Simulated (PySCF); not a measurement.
Can point charges reproduce the dipole moment of `c1ccccc1N[SiH2][SiH3]`?

Coordinates (GFN2-xTB, Å) and charges (e) from the PBE0/pcSseg-1 density (PySCF):

```csv
atom,x,y,z,Mulliken,IAO,Hirshfeld,ESP-fitted
Si1,-3.071,-0.810,0.661,+0.1777,+0.2589,+0.2097,+0.1415
Si2,-2.157,0.449,-1.051,+0.4238,+0.5973,+0.2922,+0.3959
N3,-0.653,1.195,-0.603,-0.6632,-0.6058,-0.2117,-0.7016
C4,0.530,0.597,-0.228,+0.1836,+0.1238,+0.0496,+0.4704
C5,0.682,-0.789,-0.252,-0.1421,-0.2070,-0.0753,-0.2987
C6,1.877,-1.369,0.126,-0.0709,-0.1374,-0.0483,-0.0978
C7,2.945,-0.587,0.533,-0.0901,-0.1864,-0.0707,-0.2583
C8,2.805,0.790,0.556,-0.0714,-0.1400,-0.0496,-0.0541
C9,1.613,1.378,0.181,-0.0996,-0.2011,-0.0759,-0.3854
H10,-4.398,-1.307,0.279,-0.0629,-0.0986,-0.0765,-0.0686
H11,-3.259,-0.047,1.900,-0.0544,-0.0909,-0.0709,-0.0517
H12,-2.283,-1.990,1.031,-0.0500,-0.0913,-0.0698,-0.0489
H13,-1.936,-0.304,-2.298,-0.0582,-0.1232,-0.0799,-0.0900
H14,-2.952,1.633,-1.404,-0.0681,-0.1039,-0.0740,-0.0798
H15,-0.601,2.202,-0.580,+0.1941,+0.2700,+0.1249,+0.3608
H16,-0.140,-1.408,-0.577,+0.1154,+0.1397,+0.0369,+0.1610
H17,1.976,-2.445,0.099,+0.0842,+0.1532,+0.0504,+0.1442
H18,3.877,-1.046,0.826,+0.0835,+0.1497,+0.0451,+0.1566
H19,3.631,1.414,0.868,+0.0864,+0.1528,+0.0502,+0.1379
H20,1.509,2.455,0.199,+0.0824,+0.1404,+0.0430,+0.1665
```

Form Σ q r in debye for every column and set it beside the full dipole.

The full density gives (-0.49, 0.95, -0.16) D, 1.08 D in size; dipole vectors point from the negative to the positive end.

| scheme | μx | μy | μz | size (D) | share of the full size (%) | angle to the full dipole (°) |
| --- | --- | --- | --- | --- | --- | --- |
| Mulliken | -0.52 | -0.87 | -0.01 | 1.02 | 94 | 121 |
| IAO | -1.61 | 0.44 | -0.49 | 1.74 | 161 | 47 |
| Hirshfeld | -0.87 | 0.65 | -0.28 | 1.12 | 104 | 26 |
| ESP-fitted | -0.51 | 0.93 | -0.17 | 1.08 | 100 | 1 |

Which set comes closest?

Length of the difference vector: ESP-fitted 0.03 D, Hirshfeld 0.49 D, IAO 1.27 D, Mulliken 1.83 D. Closest: ESP-fitted. The schemes that divide the density aren't constrained to reproduce the dipole.

What is left for the Hirshfeld atoms' own dipoles?

The Hirshfeld atoms' densities add up to the full density, so μ = Σ q r + Σ (atomic dipoles). The atomic dipoles sum to (-0.49, 0.95, -0.16) − (-0.87, 0.65, -0.28) = (0.38, 0.30, 0.12) D, 0.49 D in size.

With the origin at the mean of the coordinates, (0.000, 0.001, 0.013) Å, which are the largest single terms, by size, of the Hirshfeld dipole along the direction of the full one?

Si2 +2.16, N3 -1.46, H15 +1.38, H14 -1.06, H17 -0.74 D; all 20 atoms together +1.01 D. The single terms depend on the origin, their sum doesn't.

Give the size of the full dipole in other units.

1.08 D = 0.425 au = 0.225 e·Å = 3.61 × 10⁻³⁰ C·m.

Isolated species at its GFN2-xTB geometry (one conformer only).

Shape of the structure used: `[SiH3:1][SiH2:2][NH:3][c:4]1[cH:5][cH:6][cH:7][cH:8][cH:9]1`: Si1–Si2–N3–C4 62°, Si2–N3–C4–C5 4°.

Time and hardware: the PBE0/pcSseg-1 NMR shielding run behind this (20 atoms in its input) took 37 s on one thread (processor not recorded).
